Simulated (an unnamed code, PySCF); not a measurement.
Energy difference 2 R1 → P1 + P2, each structure at its B3LYP-D3(BJ)/def2-TZVP stationary point, reached from a drawn start (curvature not checked).
R1, CrF3O (SMILES [O]=[Cr]([F])([F])[F]) (charge 0, multiplicity 2):
| atom | x (Å) | y (Å) | z (Å) |
|---|---|---|---|
| Cr | -0.0122 | 0.0792 | 0.0803 |
| O | 0.9922 | 0.8916 | 0.9087 |
| F | 0.9462 | -0.9343 | -0.9298 |
| F | -0.9506 | 0.9897 | -1.0309 |
| F | -0.9755 | -1.0263 | 0.9716 |
P1, CrF2O (SMILES [O]=[Cr]([F])[F]) (charge 0, multiplicity 3):
```xyz
4

Cr     0.0728    -0.0004    -0.0005
O      1.6191    -0.0095    -0.0108
F     -0.8374     1.4897    -0.0003
F     -0.8545    -1.4799     0.0118
```
P2: CrF4O (SMILES [O]=[Cr]([F])([F])([F])[F]), charge 0, multiplicity 1.

```csv
level,reaction energy (kJ/mol),cost
HF/def2-SVP,570.9,-
PBE-D3(BJ)/def2-TZVPP,148.3,×1
PBE-D4/def2-TZVPP,149.0,×1
BLYP/def2-TZVPP,156.4,×1
revPBE/def2-TZVPP,151.2,×1
B3LYP-D3(BJ)/def2-TZVPP,186.4,×2
B3LYP-D4/def2-TZVPP,187.4,×2
PBE0/def2-TZVPP,186.8,×2
CAM-B3LYP-D3(BJ)/def2-TZVPP,197.1,×2
MP2/def2-TZVPP,-391.3,-
SCS-MP2/def2-SVP,-288.4,-
CCSD/def2-SVP,251.0,-
CCSD(T)/def2-SVP,191.2,×3
CCSD(T)/def2-TZVPP,183.3,×50
```

P less R. No zero-point or thermal terms; singlets are restricted closed shells; open shells are unrestricted; no spin–orbit coupling. The spin states of the d-block species are the ones drawn and need not be the lowest.

Correlated levels freeze the cores.

Doubts at one or more of the structures used: a spin-contaminated determinant (HF/def2-SVP, MP2/def2-TZVPP, SCS-MP2/def2-SVP, CCSD/def2-SVP, CCSD(T)/def2-SVP, CCSD(T)/def2-TZVPP); T1 above 0.05 (CCSD/def2-SVP, CCSD(T)/def2-SVP, CCSD(T)/def2-TZVPP); a doubt about the state reached (CCSD/def2-SVP, CCSD(T)/def2-SVP, CCSD(T)/def2-TZVPP).

Programs: unnamed code; PySCF for the D3/D4 terms. Each number belongs to the level named beside it.

Costs are rough ratios of core time to PBE/def2-TZVPP (about 40 s over the structures, on one shared machine); a dash marks a level with no comparable run of its own.
